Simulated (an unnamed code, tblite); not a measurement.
Removing and adding an electron: HfCp*H3 (C10H18Hf). Charge 0, multiplicity 1. Geometry: PBE-D4/def2-SVP. The unnamed code, gas phase; energy differences of separate SCF runs; the oxidised species was run as a doublet alone; the reduced species was run as a doublet alone.

```
atom   x (Å)   y (Å)   z (Å)
 Hf1  -0.421  -0.431  -1.760
  C2  -2.348   1.245   0.726
  C3  -1.034   0.583   0.429
  C4  -0.696  -0.790   0.687
  C5  -1.652  -1.845   1.160
  C6   0.696  -0.976   0.397
  C7   1.500  -2.225   0.616
  C8   1.227   0.289  -0.043
  C9   2.663   0.546  -0.394
 C10   0.161   1.247  -0.022
 C11   0.251   2.697  -0.399
 H12  -2.354   1.650   1.762
 H13  -3.195   0.538   0.638
 H14  -2.552   2.088   0.039
 H15  -1.300  -2.862   0.903
 H16  -2.661  -1.713   0.718
 H17  -1.776  -1.803   2.265
 H18   2.286  -2.354  -0.154
 H19   2.012  -2.191   1.603
 H20   0.868  -3.132   0.595
 H21   3.103  -0.286  -0.981
 H22   3.279   0.654   0.526
 H23   2.781   1.470  -0.991
 H24   1.148   2.906  -1.013
 H25   0.302   3.340   0.507
 H26  -0.636   3.029  -0.977
 H27  -0.159  -2.281  -1.955
 H28   0.728   0.563  -2.866
 H29  -2.220   0.045  -2.016
```

In the def2 sets Hf takes a core potential; there is no spin–orbit coupling. The xTB rows come from tblite. HSE06 is defined as in plane-wave codes, on full-range PBE exchange. Single mean-field runs in def2-TZVP are fitted with def2-universal-jkfit.

```json
{"level": "GFN2-xTB", "−HOMO (eV)": "9.08", "vertical IE (eV)": "11.58", "−LUMO (eV)": "6.41", "vertical EA (eV)": "4.30", "HOMO–LUMO gap (eV)": "2.67", "IE − EA (eV)": "7.28", "remarks": "–"}
{"level": "PBE-D4/def2-TZVP", "−HOMO (eV)": "5.71", "vertical IE (eV)": "–", "−LUMO (eV)": "2.00", "vertical EA (eV)": "-0.08", "HOMO–LUMO gap (eV)": "3.71", "IE − EA (eV)": "–", "remarks": "HOMO above zero (-1 doublet)"}
{"level": "HSE06-D4/def2-TZVP", "−HOMO (eV)": "6.33", "vertical IE (eV)": "8.22", "−LUMO (eV)": "1.50", "vertical EA (eV)": "-0.16", "HOMO–LUMO gap (eV)": "4.83", "IE − EA (eV)": "8.38", "remarks": "HOMO above zero (-1 doublet)"}
```

Question: Estimate the rows for GFN1-xTB, PBE0-D4/def2-TZVP.

Answer: 
```json
{"level": "GFN1-xTB", "−HOMO (eV)": "10.30", "vertical IE (eV)": "12.71", "−LUMO (eV)": "7.90", "vertical EA (eV)": "5.00", "HOMO–LUMO gap (eV)": "2.40", "IE − EA (eV)": "7.71", "remarks": "–"}
{"level": "PBE0-D4/def2-TZVP", "−HOMO (eV)": "6.72", "vertical IE (eV)": "8.24", "−LUMO (eV)": "1.13", "vertical EA (eV)": "-0.15", "HOMO–LUMO gap (eV)": "5.59", "IE − EA (eV)": "8.39", "remarks": "HOMO above zero (-1 doublet)"}
```

Relaxing the oxidised species (PBE-D4/def2-SVP) changes its energy by -0.21 eV at PBE0-D4/def2-TZVP, so the adiabatic ionisation energy to this nearest minimum is 8.03 eV.  Relaxing the reduced species (PBE-D4/def2-SVP) changes its energy by -0.33 eV at PBE-D4/def2-TZVP, so the adiabatic electron affinity to this nearest minimum is 0.25 eV. At PBE0-D4/def2-TZVP it is 0.13 eV. The highest occupied level of the relaxed charge -1 doublet lies above zero (up to 1.60 eV). By energy differences its removal costs 0.25 eV (each at its own geometry, to the charge 0 singlet, at PBE-D4/def2-TZVP); self-interaction error and the lack of diffuse functions both raise the level.  Run but left out: PBE-D4/def2-TZVP (charge +1 doublet: an occupied level 0.03 eV above an empty one).   A HOMO above zero means that the electron is unbound at that level or that self-interaction error raises the level; the energy of removing that electron tells which. Raw xTB energy differences between charge states are shifted by several eV; the methods need an empirical correction for them. Sets without diffuse functions give affinities that are too small. A negative affinity means that the extra electron isn't bound; its size then hangs on the basis.

Cost (inputs of 29 atoms), wall time on AMD EPYC 7R13: PBE-D4/def2-TZVP single point in the unnamed code (3 runs), 3.1 to 5 s each on one NVIDIA H100 GPU, with 2 threads; PBE0-D4/def2-TZVP single point in the unnamed code (4 runs), 2.2 to 11 s each on one NVIDIA H100 GPU, with 2 threads. Each time covers all that its run computed. The hosts and some GPUs were shared with other jobs. The unnamed code was a development build.
